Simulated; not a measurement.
Input (B2PLYP/def2-TZVPD):

Input:
```yaml
crystal:
  periodic: [false, false, false]
  atoms:
    - {symbol: Si, position_ang: [0.84394891, -0.21137922, 0.63542957]}
    - {symbol: H, position_ang: [2.06906816, -0.58134986, -0.13098070]}
    - {symbol: Cl, position_ang: [-0.81672664, 0.20827406, -0.51559020]}
basis:
  gaussian:
    orbitals: def2-TZVPD
hamiltonian:
  xc: {name: B2PLYP}
total_charge: 1
magnetization: {spin_polarized: true, initial_magnetization: 1}
correlation: {electrons: outside_noble_gas}
```

End of the output:

```
integrals: 0.06 GiB planned
607 factors; integrals over basis functions are off by at most 2.5e-3 eV
mean field: 0.36 GiB planned
mean field evaluation 1: about -20395.1829 eV, gradient 2.4e1 eV
mean field evaluation 2: about -20395.2489 eV, gradient 2.4e1 eV
mean field evaluation 4: about -20398.4025 eV, gradient 2.9e0 eV
mean field evaluation 8: about -20398.4831 eV, gradient 1.2e-1 eV
mean field evaluation 16: about -20398.4835 eV, gradient 7.9e-4 eV
mean field -20398.48349064 eV, -749.6304416923 hartree, gradient 8.9e-6 eV, S^2 0.759039; 0 other end points of the search recorded, 0 dependent functions left out
10 core orbitals not correlated
reference -20398.48362318 eV, -749.6304465630 hartree; 6, 5 occupied and 82, 83 virtual orbitals, 607 factors
second order -8.73475341 eV of doubles, -0.00000000 eV of singles
Total energy: -20400.84200660 eV, -749.7171155551 hartree
```

This state (charge 1, doublet) is run at the relaxed geometry of the species with charge 0 and multiplicity 3.
